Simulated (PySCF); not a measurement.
Isomers of C4H9F3Si.

All values: wB97X-D/def2-SVPD (PySCF) at GFN2-xTB geometries, gas phase, one conformer each. Core orbitals are frozen in the response; Δα² is half the sum of the squared differences of the principal polarisabilities.

Question: Rank by dipole moment, lowest first.
A. `[CH3:1][SiH2:2][CH2:3][C:4]([F:5])([F:6])[CH2:7][F:8]` with C1–Si2–C3–C4 62°, Si2–C3–C4–F5 -62°, C3–C4–C7–F8 35°
B. `[F:1][CH:2]([F:3])[CH2:4][C@H:5]([F:6])[CH2:7][SiH3:8]` with F1–C2–C4–C5 175°, C2–C4–C5–F6 -62°, C4–C5–C7–Si8 175°
C. `[CH3:1][C@@:2]([F:3])([CH2:4][F:5])[SiH2:6][CH2:7][F:8]` with C1–C2–C4–F5 156°, C1–C2–Si6–C7 -75°, C2–Si6–C7–F8 47°
D. `[CH3:1][C@@H:2]([CH2:3][F:4])[C:5]([F:6])([F:7])[SiH3:8]` with C1–C2–C3–F4 60°, C1–C2–C5–F6 169°
E. `[CH3:1][SiH2:2][CH2:3][CH2:4][C:5]([F:6])([F:7])[F:8]` with C1–Si2–C3–C4 163°, Si2–C3–C4–C5 59°
F. `[CH3:1][CH2:2][C:3]([F:4])([F:5])[SiH2:6][CH2:7][F:8]` with C1–C2–C3–F4 -179°, C2–C3–Si6–C7 -166°, C3–Si6–C7–F8 180°

Answer: C (1.04 D), A (1.49 D), D (2.00 D), B (2.22 D), F (2.42 D), E (2.77 D).

Question: Rank by HOMO–LUMO gap, highest first.
A. `[CH3:1][SiH2:2][CH2:3][C:4]([F:5])([F:6])[CH2:7][F:8]` with C1–Si2–C3–C4 62°, Si2–C3–C4–F5 -62°, C3–C4–C7–F8 35°
B. `[CH3:1][CH2:2][C:3]([F:4])([F:5])[SiH2:6][CH2:7][F:8]` with C1–C2–C3–F4 -179°, C2–C3–Si6–C7 -166°, C3–Si6–C7–F8 180°
C. `[CH3:1][SiH2:2][CH2:3][CH2:4][C:5]([F:6])([F:7])[F:8]` with C1–Si2–C3–C4 163°, Si2–C3–C4–C5 59°
D. `[F:1][CH:2]([F:3])[CH2:4][C@H:5]([F:6])[CH2:7][SiH3:8]` with F1–C2–C4–C5 175°, C2–C4–C5–F6 -62°, C4–C5–C7–Si8 175°
E. `[F:1][CH2:2][CH2:3][CH2:4][CH2:5][SiH:6]([F:7])[F:8]` with F1–C2–C3–C4 -66°, C2–C3–C4–C5 178°, C3–C4–C5–Si6 179°, C4–C5–Si6–F7 -173°

Answer: A (13.12 eV), E (12.94 eV), D (12.75 eV), C (12.61 eV), B (12.22 eV).

All values together:

```json
{"SMILES": "FC(F)C[C@H](F)C[SiH3]", "μ (D)": "2.22", "HOMO (eV)": "-10.80", "LUMO (eV)": "1.95", "α (Å³)": "11.61", "Δα (Å³)": "3.34"}
{"SMILES": "C[SiH2]CC(F)(F)CF", "μ (D)": "1.49", "HOMO (eV)": "-11.06", "LUMO (eV)": "2.06", "α (Å³)": "11.35", "Δα (Å³)": "1.63"}
{"SMILES": "C[SiH2]CCC(F)(F)F", "μ (D)": "2.77", "HOMO (eV)": "-10.56", "LUMO (eV)": "2.04", "α (Å³)": "11.43", "Δα (Å³)": "2.90"}
{"SMILES": "FCCCC[SiH](F)F", "μ (D)": "2.30", "HOMO (eV)": "-10.77", "LUMO (eV)": "2.17", "α (Å³)": "10.75", "Δα (Å³)": "3.03"}
{"SMILES": "CCC(F)(F)[SiH2]CF", "μ (D)": "2.42", "HOMO (eV)": "-10.35", "LUMO (eV)": "1.88", "α (Å³)": "11.43", "Δα (Å³)": "2.62"}
{"SMILES": "C[C@@H](CF)C(F)(F)[SiH3]", "μ (D)": "2.00", "HOMO (eV)": "-10.41", "LUMO (eV)": "2.15", "α (Å³)": "11.33", "Δα (Å³)": "1.41"}
{"SMILES": "C[C@@](F)(CF)[SiH2]CF", "μ (D)": "1.04", "HOMO (eV)": "-10.25", "LUMO (eV)": "2.02", "α (Å³)": "11.34", "Δα (Å³)": "1.26"}
```

Conformers: `[F:1][CH:2]([F:3])[CH2:4][C@H:5]([F:6])[CH2:7][SiH3:8]` with F1–C2–C4–C5 175°, C2–C4–C5–F6 -62°, C4–C5–C7–Si8 175°; `[CH3:1][SiH2:2][CH2:3][C:4]([F:5])([F:6])[CH2:7][F:8]` with C1–Si2–C3–C4 62°, Si2–C3–C4–F5 -62°, C3–C4–C7–F8 35°; `[CH3:1][SiH2:2][CH2:3][CH2:4][C:5]([F:6])([F:7])[F:8]` with C1–Si2–C3–C4 163°, Si2–C3–C4–C5 59°; `[F:1][CH2:2][CH2:3][CH2:4][CH2:5][SiH:6]([F:7])[F:8]` with F1–C2–C3–C4 -66°, C2–C3–C4–C5 178°, C3–C4–C5–Si6 179°, C4–C5–Si6–F7 -173°; `[CH3:1][CH2:2][C:3]([F:4])([F:5])[SiH2:6][CH2:7][F:8]` with C1–C2–C3–F4 -179°, C2–C3–Si6–C7 -166°, C3–Si6–C7–F8 180°; `[CH3:1][C@@H:2]([CH2:3][F:4])[C:5]([F:6])([F:7])[SiH3:8]` with C1–C2–C3–F4 60°, C1–C2–C5–F6 169°; `[CH3:1][C@@:2]([F:3])([CH2:4][F:5])[SiH2:6][CH2:7][F:8]` with C1–C2–C4–F5 156°, C1–C2–Si6–C7 -75°, C2–Si6–C7–F8 47°.

Cost: 7 timed runs behind this (TDDFT wB97X-D/def2-SVPD; inputs of 17 atoms) took 93 s to 2.4 min of wall time each (median 2.1 min), on one thread of Arm Neoverse N1 or Intel Xeon at 2.7 GHz. The hosts were shared with other jobs, which can slow a run.
